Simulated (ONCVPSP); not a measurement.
**gallium: excitation energies, all-electron against ONCV**

```json
{
 "Element": "Ga (Z = 31)",
 "Generator": "ONCVPSP 4.0.1",
 "Type": "optimised norm-conserving Vanderbilt (ONCV)",
 "Functional": "PBE",
 "Relativity": "scalar-relativistic",
 "Frozen core": "[Ar]",
 "Valence charge": "13",
 "Reference configuration": "3d10 4s1.75 4p1.25",
 "Partial waves": "4s: rc 2.10 bohr, ncon 4, nbas 8, qcut 3.3 1/bohr, 2 projectors, debl 1.2 Ha; 4p: rc 2.35 bohr, ncon 4, nbas 8, qcut 2.9 1/bohr, 2 projectors, debl 2.1 Ha; 3d: rc 0.80 bohr, ncon 4, nbas 8, qcut 23.3 1/bohr, 2 projectors, debl 1.1 Ha",
 "Local potential": "polynomial inside 0.80 bohr (lpopt 5, dvloc0 -1 Ha)",
 "Core correction": "polynomial model core, fcfact 0.5"
}
```

Energies are relative to the spin-unpolarised reference configuration 3d10 4s1.75 4p1.25; without spin polarisation the order of configurations can differ from experiment. Not all tests gave a result: 1 of 4 tests not solved or not reliable.

```csv
valence configuration,charge,ΔE all-electron (eV),error AE − PS (meV)
3d10 4s2 4p1,0,-1.603,0.0
3d10 4s2 4p0,+1,4.085,-1.8
3d10 4s1 4p0,+2,25.213,-23
```

Levels in the configuration 3d10 4s1 4p0:

```
level  all-electron (eV)  pseudo (eV)
   3d            -39.358      -39.290
   4s            -26.070      -26.110
```

Note: ghosts flagged at negative energy: s at -152.8 eV; GHOST(+) flagged for p at 48.3 eV. A true bound ghost makes a file unfit for plane-wave use.

Time and hardware: the ONCVPSP run behind this took 5.1 s on one thread (processor not recorded).
